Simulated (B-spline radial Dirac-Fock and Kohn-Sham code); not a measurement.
# Binding energies of Bh³⁵⁺ at several levels of theory

System: bohrium as Bh³⁵⁺ in the configuration [Xe] 4f14 5d4 (predicted ground configuration).

The density-functional columns are spherical, spin-unpolarised Dirac-Kohn-Sham results without Breit or QED terms: −ε is minus the orbital energy of the initial state and ΔSCF the difference of two total energies. The reference in the last column comes from multi-electron Dirac-Fock with separately optimised hole states, Breit and Lamb-shift corrections added in first order. All numbers are from a radial finite-basis atomic code, in eV; a selection of levels is shown. For the 1s level of heavy atoms much of the gap between ΔSCF and the reference is the Breit and QED part, -1274.0 eV here; for other levels the error of the functional can be larger.

```
level    LDA −ε  LDA ΔSCF  Dirac-Fock
   1s  170251.2  171283.3    169985.9
   2s   34734.9   34953.2     34927.7
2p1/2   33804.7   34094.2     33882.8
2p3/2   25422.7   25624.8     25599.7
   3s    9992.5   10069.8     10144.5
3p1/2    9545.0    9628.8      9662.0
3p3/2    7535.1    7604.4      7661.0
3d3/2    6831.6    6913.1      6929.8
3d5/2    6468.1    6545.3      6571.8
   4s    3538.9    3579.4      3635.7
4p1/2    3324.0    3365.1      3406.2
4p3/2    2752.5    2789.0      2833.7
4d3/2    2415.6    2453.0      2478.8
4d5/2    2317.8    2354.1      2380.9
4f5/2    1877.1    1916.0      1917.6
4f7/2    1848.4    1886.7      1889.7
   5s    1610.2    1633.9      1643.9
5p1/2    1513.1    1536.6      1535.4
5p3/2    1329.2    1350.2      1352.9
   5d    1161.9    1182.1      1179.2
```

Values without a named source are computed, but for edge energies of neutral atoms, which are taken from tables.
